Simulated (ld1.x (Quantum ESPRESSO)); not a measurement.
PBE RRKJ dataset for Ta, scalar-relativistic all-electron reference.

The input file (ld1.x (Quantum ESPRESSO) 7.5):

```
&input
   title='Ta', zed=73., rel=1, dft='PBE', iswitch=3,
   config='[Xe] 4f14 5d3 6s2 6p0',
   nld=3, rlderiv=2.30, eminld=-7.0, emaxld=5.0, deld=0.02
 /
 &inputp
   pseudotype=2, tm=.false., lloc=0,
   nlcc=.true., rcore=1.50,
   file_pseudopw='Ta.UPF', file_wfcaegen='ae.wfc', file_wfcncgen='nc.wfc', file_beta='beta', file_chi='chi'
 /
3
5P  2  1   6.00   0.00  2.10  2.10  0.0
5D  3  2   3.00   0.00  2.00  2.00  0.0
5S  1  0   2.00   0.00  1.45  1.45  0.0
 &test
   configts(1)='5s2 5p6 5d3 6s2 6p0'
 /
```

Command:

```bash
ld1.x < Ta.in > Ta.out
```

Output (shortened: banner, matrices, multipoles, cross overlaps and the repeated all-electron block are left out):

```
Program LD1 v.7.5
     --------------------------- All-electron run ----------------------------

     Ta
     scalar relativistic calculation

     atomic number is 73.00
     dft =PBE   lsd =0 sic =0 latt =0  beta=0.20 tr2=1.0E-14
     Exchange-correlation= PBE
                           (   1   4   3   4   0   0   0)
     mesh =1273 r(mesh) = 100.43799 a.u. xmin = -7.00 dx = 0.01250
     1 Ry =  13.60569312 eV, c = 137.03599908

     n l     nl                  e(Ry)          e(Ha)          e(eV)
     1 0     1S 1( 2.00)     -4951.7605     -2475.8802    -67372.1337
     2 0     2S 1( 2.00)      -850.7551      -425.3776    -11575.1131
     2 1     2P 1( 6.00)      -745.4767      -372.7383    -10142.7271
     3 0     3S 1( 2.00)      -194.8940       -97.4470     -2651.6676
     3 1     3P 1( 6.00)      -163.5864       -81.7932     -2225.7059
     4 0     4S 1( 2.00)       -39.7359       -19.8680      -540.6347
     4 1     4P 1( 6.00)       -29.4680       -14.7340      -400.9329
     3 2     3D 1(10.00)      -127.0809       -63.5405     -1729.0238
     5 0     5S 1( 2.00)        -5.3656        -2.6828       -73.0021
     5 1     5P 1( 6.00)        -2.8957        -1.4479       -39.3986
     4 2     4D 1(10.00)       -16.3309        -8.1655      -222.1936
     4 3     4F 1(14.00)        -1.8157        -0.9079       -24.7045
     5 2     5D 1( 3.00)        -0.2639        -0.1320        -3.5906
     6 0     6S 1( 2.00)        -0.4000        -0.2000        -5.4422
     6 1     6P 1( 0.00)        -0.1023        -0.0511        -1.3912

     final scf error:  1.8E-15 reached in  29 iterations

     Etot =  -31209.127620 Ry,  -15604.563810 Ha, -424621.813034 eV

     Ekin =   34296.311234 Ry,   17148.155617 Ha,  466625.085903 eV
     Encl =  -77083.937461 Ry,  -38541.968731 Ha,-1048780.397810 eV
     Eh   =   12208.679052 Ry,    6104.339526 Ha,  166107.540615 eV
     Exc  =    -630.180445 Ry,    -315.090222 Ha,   -8574.041741 eV

     normalization and overlap integrals

     s(1S/1S) =  1.000000  <r> =   0.0187  <r2> =    0.0005  r(max) =   0.0116
     s(2S/2S) =  1.000000  <r> =   0.0789  <r2> =    0.0074  r(max) =   0.0670
     s(2P/2P) =  1.000000  <r> =   0.0706  <r2> =    0.0061  r(max) =   0.0549
     s(3S/3S) =  1.000000  <r> =   0.2048  <r2> =    0.0479  r(max) =   0.1891
     s(3P/3P) =  1.000000  <r> =   0.2049  <r2> =    0.0487  r(max) =   0.1868
     s(4S/4S) =  1.000000  <r> =   0.4587  <r2> =    0.2376  r(max) =   0.4262
     s(4P/4P) =  1.000000  <r> =   0.4877  <r2> =    0.2706  r(max) =   0.4480
     s(3D/3D) =  1.000000  <r> =   0.1856  <r2> =    0.0404  r(max) =   0.1529
     s(5S/5S) =  1.000000  <r> =   1.1000  <r2> =    1.3609  r(max) =   0.9847
     s(5P/5P) =  1.000000  <r> =   1.2940  <r2> =    1.9028  r(max) =   1.1298
     s(4D/4D) =  1.000000  <r> =   0.5231  <r2> =    0.3173  r(max) =   0.4593
     s(4F/4F) =  1.000000  <r> =   0.6395  <r2> =    0.5210  r(max) =   0.4424
     s(5D/5D) =  1.000000  <r> =   2.2575  <r2> =    6.3202  r(max) =   1.5833
     s(6S/6S) =  1.000000  <r> =   3.2994  <r2> =   12.4368  r(max) =   2.7789
     s(6P/6P) =  1.000000  <r> =   4.9596  <r2> =   28.8401  r(max) =   3.8944

     ------------------------ End of All-electron run ------------------------

     --------------------- Generating NC pseudopotential ---------------------

      Generating local pot.: lloc=0, matching radius rcloc =   1.4500

      Computing core charge for nlcc:

       r > 1.51 : true rho core
       r < 1.51 : rho core = a sin(br)/r    a=   1.68  b=   1.76

      Integrated core pseudo-charge :   3.78

      Wfc   5P  rcut= 2.085  Estimated cut-off energy=       42.52 Ry
      This function has    0 nodes for 0 < r <    2.085

      Wfc   5D  rcut= 1.983  Estimated cut-off energy=       58.96 Ry
      This function has    0 nodes for 0 < r <    1.983

     ------------------- End of pseudopotential generation -------------------

     Computing logarithmic derivative in   2.28945
     Message from routine compute phi:
     negative determinant

      ld=  -0.855663 f2ae -2.632705 faenor  0.615716
     Computing logarithmic derivative in   2.28945
     Computing the partial wave expansion
       no projector for channel:   0
     R is outside the sphere for l=    1 j= 0.00
     R is outside the sphere for l=    2 j= 0.00

     ---------------------- Testing the pseudopotential ----------------------

     Ta
     scalar relativistic calculation

     atomic number is 73.00   valence charge is 13.00
     dft =PBE   lsd =0 sic =0 latt =0  beta=0.20 tr2=1.0E-14
     mesh =1273 r(mesh) = 100.43799 xmin = -7.00 dx = 0.01250

     n l     nl             e AE (Ry)        e PS (Ry)    De AE-PS (Ry)
     1 0     5S   1( 2.00)       -5.36556       -5.36557        0.00002
     2 1     5P   1( 6.00)       -2.89574       -2.89574       -0.00000
     3 2     5D   1( 3.00)       -0.26390       -0.26390        0.00000
     2 0     6S   1( 2.00)       -0.40000       -0.42728        0.02728  !
     3 1     6P   1( 0.00)       -0.10225       -0.10505        0.00280

     eps = 2.1E-15  iter = 19

     Etot =  -31209.127620 Ry,  -15604.563810 Ha, -424621.813034 eV
     Etotps =  -119.951239 Ry,     -59.975619 Ha,   -1632.019745 eV

     Ekin =      34.529729 Ry,      17.264864 Ha,     469.800893 eV
     Encl =    -229.969835 Ry,    -114.984918 Ha,   -3128.899004 eV
     Ehrt =      91.040421 Ry,      45.520211 Ha,    1238.668035 eV
     Ecxc =     -17.223261 Ry,      -8.611630 Ha,    -234.334400 eV
     (Ecc =      -2.113112 Ry,      -1.056556 Ha,     -28.750350 eV)
     Epseu=       1.671707 Ry,       0.835853 Ha,      22.744731 eV

     ---------------------- End of pseudopotential test ----------------------
```

The potential misses its own reference levels by up to 0.4 eV. ld1.x takes every shell without a wave as core, so the model core holds the 6s electrons as well and exchange and correlation see them twice. This cancels in the reference configuration, but the file is broken for other ones, and its errors say nothing about a proper core correction.

Generation and configuration tests took about 2 s on one core of a shared server CPU.
